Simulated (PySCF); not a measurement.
## Vibration and rotation of AtC

UHF-CCSD(T) constants of AtC, ²Π (doublet), unpaired electrons π ↑ (PySCF, scalar-relativistic core potentials, basis sets At def2-SVP with ECP60, C def2-SVP; masses 209.9871 and 12.0000 u):

| Property | Result |
| --- | --- |
| ωe | 554.4 cm⁻¹ |
| ωexe | 2.68 cm⁻¹ |
| Be | 0.31234 cm⁻¹ |
| αe | 0.00216 cm⁻¹ |
| D (centrifugal) | 3.97e-07 cm⁻¹ |
| De to At + C | 2.10 eV |

Problem. Give the vibrational terms G(v) and spacings up to v = 6.

Solution. G(v) = ωe(v+½) − ωexe(v+½)².

```csv
v,G(v) (cm⁻¹),G(v) − G(v−1),Bv (cm⁻¹)
0,276.5,,0.3113
1,825.6,549.0,0.3091
2,1369.2,543.7,0.3069
3,1907.6,538.3,0.3048
4,2440.5,533.0,0.3026
5,2968.1,527.6,0.3005
6,3490.4,522.2,0.2983
```

Problem. How well does the Morse estimate ωe²/(4ωexe) reproduce De, and what is D0?

Solution. It gives 3.55 eV, 169 % of the computed De. D0 = De − G(0) = 2.10 − 0.03 = 2.07 eV.

Correlated steps freeze 5 core orbitals. Correlated levels converge slowly with the basis: in double zeta they bind strong bonds too weakly, by up to about 1 eV, and carry superposition errors of some tenths. Spin–orbit coupling is left out, which matters for elements this heavy, above all for dissociation energies. The state was picked by a PBE0 search and need not be the measured ground state.
